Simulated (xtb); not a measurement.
xtb input (GFN-FF):

```bash
xtb mol.xyz --gfnff --opt tight --chrg 0 --uhf 0
```
mol.xyz:
```
2

Cu    -0.00000000    -0.00000000    -0.41954120
F      0.00000000     0.00000000     1.35185499
```

Output:

```
-----------------------------------------------------------
     |                   =====================                   |
     |                           x T B                           |
     |                   =====================                   |
     |                         S. Grimme                         |
     |          Mulliken Center for Theoretical Chemistry        |
     |                    University of Bonn                     |
      -----------------------------------------------------------

   xtb is free software: you can redistribute it and/or modify it under
   the terms of the GNU Lesser General Public License as published by
   the Free Software Foundation, either version 3 of the License, or
   (at your option) any later version.

   xtb is distributed in the hope that it will be useful,
   but WITHOUT ANY WARRANTY; without even the implied warranty of
   MERCHANTABILITY or FITNESS FOR A PARTICULAR PURPOSE.  See the
   GNU Lesser General Public License for more details.

   Cite this work as:
   * C. Bannwarth, E. Caldeweyher, S. Ehlert, A. Hansen, P. Pracht,
     J. Seibert, S. Spicher, S. Grimme, WIREs Comput. Mol. Sci., 2020, 11,
     e01493. DOI: 10.1002/wcms.1493

   for GFN2-xTB:
   * C. Bannwarth, S. Ehlert and S. Grimme., J. Chem. Theory Comput., 2019,
     15, 1652-1671. DOI: 10.1021/acs.jctc.8b01176
   for GFN1-xTB:
   * S. Grimme, C. Bannwarth, P. Shushkov, J. Chem. Theory Comput., 2017,
     13, 1989-2009. DOI: 10.1021/acs.jctc.7b00118
   for GFN0-xTB:
   * P. Pracht, E. Caldeweyher, S. Ehlert, S. Grimme, ChemRxiv, 2019, preprint.
     DOI: 10.26434/chemrxiv.8326202.v1
   for GFN-FF:
   * S. Spicher and S. Grimme, Angew. Chem. Int. Ed., 2020, 59, 15665-15673.
     DOI: 10.1002/anie.202004239

   for ALPB and GBSA implicit solvation:
   * S. Ehlert, M. Stahn, S. Spicher, S. Grimme, J. Chem. Theory Comput.,
     2021, 17, 4250-4261. DOI: 10.1021/acs.jctc.1c00471

   for ddCOSMO and CPCM-X implicit solvation:
   * M. Stahn, S. Ehlert, S. Grimme, J. Phys. Chem. A,
     2023, XX, XXXX-XXXX. DOI: 10.1021/acs.jpca.3c04382

   for DFT-D4:
   * E. Caldeweyher, C. Bannwarth and S. Grimme, J. Chem. Phys., 2017,
     147, 034112. DOI: 10.1063/1.4993215
   * E. Caldeweyher, S. Ehlert, A. Hansen, H. Neugebauer, S. Spicher,
     C. Bannwarth and S. Grimme, J. Chem. Phys., 2019, 150, 154122.
     DOI: 10.1063/1.5090222
   * E. Caldeweyher, J.-M. Mewes, S. Ehlert and S. Grimme, Phys. Chem. Chem. Phys.
     2020, 22, 8499-8512. DOI: 10.1039/D0CP00502A

   for sTDA-xTB:
   * S. Grimme and C. Bannwarth, J. Chem. Phys., 2016, 145, 054103.
     DOI: 10.1063/1.4959605

   in the mass-spec context:
   * V. Asgeirsson, C. Bauer and S. Grimme, Chem. Sci., 2017, 8, 4879.
[...]

........................................................................
.............................. CYCLE    4 ..............................
........................................................................
     iter. time                 ...        0 min,  0.000 sec
 * total energy  :    -0.1476667 Eh     change       -0.3157935E-10 Eh
   gradient norm :     0.0000000 Eh/α   predicted    -0.2111700E-10 ( -33.13%)
   displ. norm   :     0.0000001 α      lambda       -0.4472671E-08
   maximum displ.:     0.0000001 α      in ANC's #1, #1, #1, ...

   *** GEOMETRY OPTIMIZATION CONVERGED AFTER 4 ITERATIONS ***

------------------------------------------------------------------------
 total energy gain   :        -0.0000035 Eh       -0.0022 kcal/mol
 total RMSD          :         0.0041200 a0        0.0022 Å
 total power (kW/mol):        -0.0023009 (step)  -17.9603 (real)
------------------------------------------------------------------------

 ANCopt (total)                0 d,  0 h,  0 min,  0.001 sec
 optimizer setup                ...        0 min,  0.000 sec ( 12.764%)
 model hessian                  ...        0 min,  0.000 sec (  3.915%)
 ANC generation                 ...        0 min,  0.000 sec ( 16.111%)
 coordinate transformation      ...        0 min,  0.000 sec (  2.672%)
 single point calculation       ...        0 min,  0.000 sec ( 14.204%)
 optimization log               ...        0 min,  0.000 sec ( 12.938%)
 hessian update                 ...        0 min,  0.000 sec (  1.118%)
 rational function              ...        0 min,  0.000 sec ( 16.538%)

================
 final structure:
================
2
 xtb: 6.7.1 (edcfbbe)
Cu           0.00000000000000       -0.00000000000000       -0.41736097179994
F            0.00000000000000        0.00000000000000        1.34967476179994
Note: The following floating-point exceptions are signalling: IEEE_UNDERFLOW_FLAG IEEE_DENORMAL
normal termination of xtb

 Bond Distances (Angstroems)
 ---------------------------
Cu1-F2=1.7670        F2-Cu1=1.7670
 Cu F  Rav=1.7670 sigma=0.0000  Rmin=1.7670  Rmax=1.7670     1

 selected bond angles (degree)
 --------------------

 selected dihedral angles (degree)
 ---------------------------------

           -------------------------------------------------
          |                Final Singlepoint                |
           -------------------------------------------------
         :::::::::::::::::::::::::::::::::::::::::::::::::::::
         ::                     SUMMARY                     ::
         :::::::::::::::::::::::::::::::::::::::::::::::::::::
         :: total energy              -0.147666687683 Eh    ::
         :: gradient norm              0.000000010954 Eh/a0 ::
         ::.................................................::
         :: bond energy               -0.119528322189 Eh    ::
         :: angle energy               0.000000000000 Eh    ::
         :: torsion energy             0.000000000000 Eh    ::
         :: repulsion energy           0.001107520757 Eh    ::
         :: electrostat energy        -0.029052926875 Eh    ::
         :: dispersion energy         -0.000192959376 Eh    ::
         :: HB energy                  0.000000000000 Eh    ::
         :: XB energy                  0.000000000000 Eh    ::
         :: bonded atm energy          0.000000000000 Eh    ::
         :: external energy            0.000000000000 Eh    ::
         :: add. restraining           0.000000000000 Eh    ::
         :: total charge               0.000000000000 e     ::
         :::::::::::::::::::::::::::::::::::::::::::::::::::::

           -------------------------------------------------
          |                Property Printout                |
           -------------------------------------------------

molecular dipole:
                 x           y           z       tot (Debye)
 q only:        0.000      -0.000      -0.886       2.251
           -------------------------------------------------
          |                Geometry Summary                 |
           -------------------------------------------------

      molecular mass/u    :       82.5444431
   center of mass at/Å    :        0.0000000      -0.0000000      -0.0106606
  moments of inertia/u·Å² :        0.1566257E-59   0.4566763E+02   0.4566763E+02
rotational constants/cm⁻¹ :        0.1076300E+62   0.3691374E+00   0.3691374E+00

 * 1 selected distances

     #   Z          #   Z                                           value/Å
     0   0          0   0                                         0.0000000 (max)

 * 0 distinct bonds (by element types)

   Z      Z             #   av. dist./Å        max./Å        min./Å

optimized geometry written to: xtbopt.xyz

           -------------------------------------------------
          | TOTAL ENERGY               -0.147666687683 Eh   |
          | GRADIENT NORM               0.000000010954 Eh/α |
           -------------------------------------------------
########################################################################
[WARNING] Runtime exception occurred
-1- gfnff_setup: Could not read topology file.
########################################################################

------------------------------------------------------------------------
------------------------------------------------------------------------
 total:
 SCF:
 ANC optimizer:
```
